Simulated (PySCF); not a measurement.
C₅H₅In, singlet, geometry from GFN2-xTB (such geometries of metal compounds can be far from the true shape) (all electrons, no relativity). Base run: PBE/3-21G in PySCF.

PySCF was given this input:
```python
from pyscf import gto, scf, dft

mol = gto.M(
    atom='''
In    0.678884    0.066529   -0.696121
C    -0.461432   -1.123396    1.331011
C    -1.468465   -0.979072    0.362706
C    -1.744480    0.391061    0.224470
C    -0.908033    1.093527    1.107340
C    -0.115066    0.157541    1.791219
H    -0.107972   -2.058657    1.740288
H    -2.020906   -1.784503   -0.099078
H    -2.545217    0.818166   -0.361668
H    -0.956325    2.152550    1.315408
H     0.549975    0.374576    2.614488
''',
    basis='3-21g',
    charge=0,
    spin=0,
    verbose=5,
)

mf = dft.RKS(mol)
mf.xc = 'pbe'
mf.kernel()
```

Variants of this job, named by their change:

```tsv
change	basis functions	E (Eh)	HOMO (eV)	HOMO-LUMO gap (eV)	dipole (D)
base	86	-5908.91404	-5.61	4.64	0.10
basis = ANO-RCC-VDZP; relativity = none	138	-5783.71780	-5.06	3.58	1.49
basis = x2c-SVPall; relativity = none	131	-5817.19690	-4.96	3.38	1.78
basis = x2c-SVPall; relativity = spin-free X2C	131	-6073.22912	-5.65	4.62	0.55
basis = jorge-DZP-DKH; relativity = none	148	-5875.02583	-5.61	4.84	0.42
basis = jorge-DZP-DKH; relativity = spin-free X2C; nucleus = Gaussian (with nucmod='G')	148	-6068.86309	-5.41	4.78	1.15
basis = x2c-SVPall; relativity = spin-free X2C; nucleus = Gaussian (with nucmod='G')	131	-6073.11885	-5.65	4.62	0.55
basis = ANO-RCC-VDZP; relativity = spin-free X2C; nucleus = Gaussian (with nucmod='G')	138	-6073.79398	-5.56	4.55	0.36
basis = ANO-RCC-VDZP; relativity = spin-free X2C	138	-6073.94022	-5.56	4.55	0.36
basis = jorge-DZP-DKH; relativity = spin-free X2C	148	-6068.98806	-5.41	4.78	1.15
```

Totals shift with the method and basis; they matter in differences.

Basis sets contracted for a relativistic Hamiltonian are a mismatch without it, so the rows without relativity aren't non-relativistic limits. No row has spin-orbit coupling; sets with core potentials leave out the core electrons.
